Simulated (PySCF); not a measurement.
An unknown gives this computed stick spectrum. Method used: TDDFT PBE0/def2-SVPD, vertical, gas phase, core orbitals frozen in the response (PySCF 2.14.0, density-fitted response routines). Geometries: GFN2-xTB, one conformer each.

| state | E (eV) | f |
| --- | --- | --- |
| S1 | 4.29 | 0.186 |
| S2 | 4.87 | 0.0000 |
| S3 | 5.27 | 0.0086 |
| S4 | 5.68 | 0.0043 |
| S5 | 6.17 | 0.0051 |
| S6 | 6.23 | 0.011 |

Triplets computed (Tamm–Dancoff): 2.73, 4.60 eV.

Problem. Which structure fits? All have the formula C6H8S.
A. `CC(=S)[C@H]1[C@@H]2C[C@@H]21`
B. `CSC1=CC=CC1`
C. `c1cc(C)c(C)s1`

Solution. B. Its S1 lies at 4.29 eV; the nearest of the others has S1 at 5.55 eV. S1 is HOMO→LUMO (98%). Löwdin shares by element: HOMO carbon 48% or more, sulfur 31% (atoms not listed hold the other 21%); LUMO carbon 68% or more (atoms not listed hold the other 32%). At the same level the other candidates give, for their lowest levels:
- `Cc1ccsc1C`: 5.55 eV (f 0.051); 5.59 eV (f 0.049); 5.86 eV (f 0.072); 5.99 eV (f 0.002); 6.08 eV (f 0.013); T1 3.70 eV; HOMO -6.40, LUMO -0.15 eV
- `CC(=S)[C@H]1[C@@H]2C[C@@H]21`: 2.55 eV (f 0.000); 4.52 eV (f 0.002); 5.19 eV (f 0.218); 5.97 eV (f 0.046); 6.37 eV (f 0.013); T1 2.09 eV; HOMO -6.26, LUMO -1.98 eV

The values belong to the conformer `[CH3:1][S:2][C:3]1=[CH:4][CH:5]=[CH:6][CH2:7]1`: C1–S2–C3–C4 1°.

Run times: 3 timed runs behind this (TDDFT PBE0/def2-SVPD; inputs of 15 atoms) needed 28 to 47 s of wall time each, on one thread of Arm Neoverse N1 or Arm Neoverse V2 (where recorded). Some hosts were shared with other jobs, which can slow a run.
